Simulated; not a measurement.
Results of a calculation; reference values are marked as such.
Db IV, 102 electrons, occupied as [Rn] 5f14 6d1 7f1 (not the ground configuration). Code: a radial shooting solver on a logarithmic mesh with Libxc functionals. Model: scalar-relativistic Kohn-Sham, PBE, spin-polarised, spherical densities, finite nucleus; open shells are filled with parallel spins first (spin-orbit coupling, left out, can overturn this in heavy ions); Fermi nuclear charge, rms radius 5.96 fm (estimated from 0.836 A^(1/3) + 0.57 fm).

Normalised radial functions P(r) = r R(r), r in bohr:

r         6p down    7f up
0.001591   0.0084   0.0000
0.002655   0.0182   0.0000
0.004431   0.0385   0.0000
0.007393   0.0768   0.0000
0.01234    0.1374   0.0001
0.02058    0.1955   0.0005
0.03435    0.1565   0.0028
0.05731   -0.0844   0.0122
0.09564   -0.2681   0.0389
0.1596     0.1466   0.0748
0.2684     0.2578   0.0466
0.4479    -0.5203  -0.0798
0.7474     0.1935  -0.1212
1.247      1.0197   0.0324
2.081      0.4731   0.2559
3.472      0.0470   0.2356
5.794      0.0005  -0.2818
9.668      0.0000  -0.3267
16.13      0.0000  -0.0203

6p down: eigenvalue -71.047 eV, 4 radial nodes at r = 0.0497, 0.141, 0.317, 0.695 bohr, <r> = 1.38 bohr, 90 % of the charge inside 1.98 bohr. 7f up: eigenvalue -8.372 eV, 3 radial nodes at r = 0.332, 1.15, 4.54 bohr, <r> = 7.30 bohr, 90 % of the charge inside 10.3 bohr.

The run behind this took 0.4 s on one thread (processor not recorded).
